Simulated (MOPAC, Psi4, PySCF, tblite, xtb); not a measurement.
Dimer C2H2 ··· F2 (SMILES C#C and FF) at R = 3.21 Å between the centres of mass, closest contact 3.21 Å (lowest of the rigid-body minima from ten starts at GFN2-xTB). Geometry in Å and degrees:

```
6

C     -0.527    -0.280     0.040
C      0.527     0.280    -0.040
H     -1.464    -0.777     0.111
H      1.464     0.777    -0.111
F      0.252     0.568    -3.223
F     -0.980    -0.084    -3.133
```

- GFN2-xTB (tblite)
- SAPT0/jun-cc-pVDZ, frozen core (Psi4)
- B3LYP/def2-TZVP, counterpoise-corrected (Psi4)
- B3LYP-D3(BJ)/def2-TZVP, counterpoise-corrected (Psi4)
- PBE/def2-TZVP, counterpoise-corrected (Psi4)
- PBE-D3(BJ)/def2-TZVP, counterpoise-corrected (Psi4)
- HF/aug-cc-pVTZ, counterpoise-corrected (Psi4)
- MP2/aug-cc-pVTZ = DF-MP2/aug-cc-pVTZ, frozen core, counterpoise-corrected in Psi4
- SCS-MP2/aug-cc-pVTZ = DF-SCS-MP2/aug-cc-pVTZ, frozen core, counterpoise-corrected (Psi4 1.11)
- PM3, restricted, heats of formation (MOPAC)
- PM6, restricted, heats of formation (MOPAC)
- GFN1-xTB (xtb)
- RKS-B3LYP/6-31G* = restricted B3LYP/6-31G*, spherical d, no counterpoise correction run with PySCF 2.14.0
- RHF/3-21G = PySCF with restricted Hartree-Fock/3-21G, no counterpoise correction
- RHF/STO-3G = restricted Hartree-Fock/STO-3G, no counterpoise correction (PySCF 2.14.0)
- RKS-B3LYP/LANL2DZ = restricted B3LYP/LANL2DZ, no counterpoise correction (PySCF)

### Question
What interaction energy does each level give?

### Answer

| method | E_int / kJ/mol |
|---|---|
| GFN2-xTB | -3.23 |
| RKS-B3LYP/6-31G* | -1.39 |
| GFN1-xTB | -0.75 |
| RHF/3-21G | -0.41 |
| PBE-D3(BJ)/def2-TZVP | -0.19 |
| MP2/aug-cc-pVTZ | -0.11 |
| PM6 | 0.51 |
| RHF/STO-3G | 0.54 |
| RKS-B3LYP/LANL2DZ | 0.79 |
| B3LYP-D3(BJ)/def2-TZVP | 0.82 |
| SCS-MP2/aug-cc-pVTZ | 1.07 |
| PBE/def2-TZVP | 1.67 |
| SAPT0/jun-cc-pVDZ | 2.06 |
| B3LYP/def2-TZVP | 3.74 |
| PM3 | 4.33 |
| HF/aug-cc-pVTZ | 5.22 |
